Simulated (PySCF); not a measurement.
CoF(CO)4: computed shieldings and shifts

CoF(CO)4, C4CoFO4.

Bonds: Co1-F2 1.847 Å, Co1-C3 1.776 Å, Co1-C5 1.834 Å, Co1-C7 1.834 Å, Co1-C9 1.833 Å, C3-O4 1.136 Å, C5-O6 1.134 Å, C7-O8 1.134 Å, C9-O10 1.134 Å.

GIAO calculations in PySCF 2.14 on the PBE0-D3(BJ)/def2-SVP structure: isolated species, non-relativistic, equivalent atoms averaged; basis pcSseg-1 (pcSseg-2 on Co).

Task: Give the isotropic shieldings (ppm) with B3LYP, PBE, PBE0.

Result: 
```csv
atoms,environment,B3LYP,PBE,PBE0
Co1,"Co bonded to 4 C, F",-5746,-4045,-6198
F2,fluorine bonded to Co,1004.2,883.1,1056.9
O4/O6/O8/O10,oxygen bonded to C,-104.3,-88.4,-105.4
C3/C5/C7/C9,"carbon bonded to Co, O",-40.1,-25.3,-36.8
HOMO–LUMO gap (eV),–,5.05,2.43,5.69
```

Task: And the chemical shifts, against references computed in the same way?

Result: 
```
       atoms  nucleus, reference   B3LYP     PBE    PBE0
          F2          ¹⁹F, CFCl3  -832.2  -738.3  -879.7
O4/O6/O8/O10            ¹⁷O, H2O   438.3   423.0   440.0
 C3/C5/C7/C9            ¹³C, TMS   219.3   205.3   221.2
```

Task: Which part of the shielding of Co1 depends on the functional?

Result: Diamagnetic: B3LYP 2168, PBE 2169, PBE0 2169 ppm; paramagnetic: B3LYP -7913, PBE -6213, PBE0 -8367 ppm. The diamagnetic part, set mainly by inner electrons, hardly moves; the paramagnetic part goes with low-lying magnetically allowed excitations and carries the spread.

Task: What couplings does PBE/pcJ-1 (pcSseg-1 on Co) give?

Result: ²J(F2,C3) = 13.4 Hz (averaged over equivalent pairs; isotopes ¹⁹F, ¹³C).

The averaged C atoms aren't alike in the static structure (σ from -61 to -33 ppm); the average presumes fast exchange among these sites. Unscaled 19F shifts against computed CFCl3 carry errors that often reach 10 to 50 ppm. Unscaled 17O shifts of doubly bonded oxygen tend to come out too high, by tens of ppm or more. Experimental scales use liquid or dissolved standards, which lie at an offset from isolated H2O (liquid H2O: subtract about 36 ppm).

Wall time of the runs with 10 atoms in the input: B3LYP/pcSseg-1 Co:pcSseg-2 NMR shielding, 52 s; PBE0/pcSseg-1 Co:pcSseg-2 NMR shielding, 69 s; PBE/pcSseg-1 Co:pcSseg-2 NMR shielding, 2 min; PBE/pcJ-1 Co:pcSseg-1 indirect spin-spin coupling, 2.4 min. They ran on one thread of Arm Neoverse V1. This isn't a like-for-like benchmark. The hosts were shared with other jobs, which can slow a run.
